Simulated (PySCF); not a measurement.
## 29Si chemical shifts

Level of theory: shieldings: GIAO PBE0/pcSseg-1, GFN2-xTB structure, in PySCF 2.14 (non-relativistic Hamiltonian, isolated molecule, one conformer, equivalent nuclei averaged).

Shieldings were converted by a linear fit to measured shifts: 29Si: δ = 279.94 − 0.822σ (rms 8.9 ppm, 72 shifts, 25.8 ppm with the 6 outliers that the fit left out vs TMS, solution or neat liquid). A few per cent of atoms miss by over 2 rms, more outside the fitted compound classes.

Q: Give the 29Si shifts of `C=C(SC)[Si@H](C)[SiH3]`, `C=CCC[SiH2][SiH2]S`, `C#C[Si@H]1C[C@H](C#N)C1`, `CC/C=C\[SiH2]S[SiH3]`, `CS[C@@](C)([SiH3])C(F)F`.

A: 
| compound | environment | δ (ppm) |
| --- | --- | --- |
| [CH2:1]=[C:2]([S:3][CH3:4])[Si@H:5]([CH3:6])[SiH3:7] | Si5: silicon bonded to 2 C, Si, H | -46.9 |
| [CH2:1]=[C:2]([S:3][CH3:4])[Si@H:5]([CH3:6])[SiH3:7] | Si7: silicon bonded to Si, 3 H | -99.7 |
| [CH2:1]=[CH:2][CH2:3][CH2:4][SiH2:5][SiH2:6][SH:7] | Si6: silicon bonded to S, Si, 2 H | -57.2 |
| [CH2:1]=[CH:2][CH2:3][CH2:4][SiH2:5][SiH2:6][SH:7] | Si5: silicon bonded to C, Si, 2 H | -66.4 |
| C#C[Si@H]1C[C@H](C#N)C1 | silicon bonded to 3 C, H, in a 4-membered ring | -39.1 |
| [CH3:1][CH2:2]/[CH:3]=[CH:4]\[SiH2:5][S:6][SiH3:7] | Si5: silicon bonded to C, S, 2 H | -41.9 |
| [CH3:1][CH2:2]/[CH:3]=[CH:4]\[SiH2:5][S:6][SiH3:7] | Si7: silicon bonded to S, 3 H | -55.4 |
| CS[C@@](C)([SiH3])C(F)F | silicon bonded to C, 3 H | -57.0 |

Q: Order these by 29Si shift, lowest first.
A. N#CC[C@@H]1C[C@@H]1[SiH2]P
B. CCNC[SiH2]C#N
C. C=C[C@@H](C#N)[Si@H](C)P

A: B (-63.2 ppm, silicon bonded to 2 C, 2 H), A (-39.5 ppm, silicon bonded to C, P, 2 H), C (-14.7 ppm, silicon bonded to 2 C, P, H).

Cost: 8 timed runs behind this (PBE0/pcSseg-1 NMR shielding; inputs of 15 to 19 atoms) needed 37 s to 2.2 min of wall time each (median 68 s), on one thread of various AMD EPYC, Arm Neoverse and Intel Xeon processors. The hosts were shared with other jobs, which can slow a run.
